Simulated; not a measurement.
Values are calculated unless marked as measured or tabulated.
Species: Mc. Configuration: [Rn] 5f12 6d10 7s2 7p5 (a chosen configuration; the ground configuration is not known).

Code: a radial shooting solver on a logarithmic mesh with Libxc functionals. Model: Dirac Kohn-Sham, PBEsol, spin-unpolarised, spherical densities, finite nucleus; open shells are shared between the two j in proportion to 2j + 1; Fermi nuclear charge, rms radius 6.1 fm (estimated from 0.836 A^(1/3) + 0.57 fm).

Energy parts (eV):
| part | energy |
|---|---|
| total | -1386686.63 |
| kinetic | 2044216.88 |
| electron-nucleus | -3897315.87 |
| Hartree | 486267.80 |
| exchange-correlation | -19855.45 |

Orbitals (lengths in bohr, moments of r in powers of bohr; r(90%) holds 90 % of the orbital's charge):
| orbital | occ. | eigenvalue (eV) | r(90%) | <r^2> | <r^4> | <1/r> | small-component weight |
|---|---|---|---|---|---|---|---|
| 1s1/2 | 2 | -205857.7 | 0.0179 | 0.0001280 | 5.255e-08 | 199.4 | 2.20e-01 |
| 2s1/2 | 2 | -42415.96 | 0.0621 | 0.001806 | 6.160e-06 | 54.03 | 5.48e-02 |
| 2p1/2 | 2 | -41476.73 | 0.0519 | 0.001141 | 3.123e-06 | 55.26 | 5.58e-02 |
| 2p3/2 | 4 | -28835.93 | 0.0706 | 0.002288 | 0.00001039 | 29.68 | 4.11e-02 |
| 3s1/2 | 2 | -11463.54 | 0.152 | 0.01203 | 0.0002240 | 18.75 | 1.93e-02 |
| 3p1/2 | 2 | -10973.37 | 0.144 | 0.01041 | 0.0001778 | 18.94 | 1.95e-02 |
| 3p3/2 | 4 | -7902.851 | 0.178 | 0.01639 | 0.0004216 | 12.14 | 1.51e-02 |
| 3d3/2 | 4 | -7105.165 | 0.157 | 0.01195 | 0.0002519 | 12.04 | 1.50e-02 |
| 3d5/2 | 6 | -6599.499 | 0.166 | 0.01345 | 0.0003114 | 11.10 | 1.41e-02 |
| 4s1/2 | 2 | -3343.060 | 0.314 | 0.05409 | 0.004192 | 7.932 | 7.58e-03 |
| 4p1/2 | 2 | -3096.077 | 0.310 | 0.05209 | 0.003982 | 7.900 | 7.54e-03 |
| 4p3/2 | 4 | -2212.906 | 0.372 | 0.07592 | 0.008320 | 5.597 | 5.85e-03 |
| 4d3/2 | 4 | -1822.705 | 0.368 | 0.07167 | 0.007789 | 5.430 | 5.62e-03 |
| 4d5/2 | 6 | -1684.487 | 0.384 | 0.07832 | 0.009246 | 5.091 | 5.28e-03 |
| 4f5/2 | 6 | -1173.704 | 0.365 | 0.06635 | 0.007380 | 4.883 | 4.92e-03 |
| 4f7/2 | 8 | -1132.642 | 0.372 | 0.06924 | 0.007989 | 4.757 | 4.79e-03 |
| 5s1/2 | 2 | -913.9686 | 0.604 | 0.2065 | 0.05904 | 3.674 | 2.93e-03 |
| 5p1/2 | 2 | -800.7230 | 0.616 | 0.2123 | 0.06329 | 3.587 | 2.84e-03 |
| 5p3/2 | 4 | -540.9566 | 0.735 | 0.3037 | 0.1291 | 2.699 | 2.15e-03 |
| 5d3/2 | 4 | -374.0405 | 0.783 | 0.3366 | 0.1642 | 2.505 | 1.91e-03 |
| 5d5/2 | 6 | -337.6550 | 0.818 | 0.3672 | 0.1952 | 2.366 | 1.78e-03 |
| 6s1/2 | 2 | -192.3932 | 1.19 | 0.8062 | 0.8986 | 1.687 | 9.52e-04 |
| 6p1/2 | 2 | -148.7399 | 1.26 | 0.8964 | 1.129 | 1.588 | 8.61e-04 |
| 5f5/2 | 5.14286 | -138.0125 | 0.948 | 0.4685 | 0.3496 | 2.034 | 1.37e-03 |
| 5f7/2 | 6.85714 | -129.7142 | 0.969 | 0.4892 | 0.3818 | 1.984 | 1.32e-03 |
| 6p3/2 | 4 | -87.1039 | 1.56 | 1.354 | 2.605 | 1.208 | 5.89e-04 |
| 6d3/2 | 4 | -33.9367 | 1.93 | 2.002 | 6.173 | 0.9849 | 4.03e-04 |
| 6d5/2 | 6 | -28.0287 | 2.06 | 2.267 | 8.012 | 0.9200 | 3.57e-04 |
| 7s1/2 | 2 | -22.8311 | 2.77 | 4.204 | 26.00 | 0.6782 | 1.94e-04 |
| 7p1/2 | 1.66667 | -11.9182 | 3.32 | 5.840 | 53.34 | 0.5728 | 1.38e-04 |
| 7p3/2 | 3.33333 | -4.8421 | 4.71 | 11.41 | 215.9 | 0.3994 | 6.69e-05 |

The highest occupied level is 7p3/2 at -4.842 eV. The density falls to 0.001 e/bohr^3 at r = 4.92 bohr.

Run time: the calculation behind this took 0.22 s (wall time) on one thread (processor not recorded).
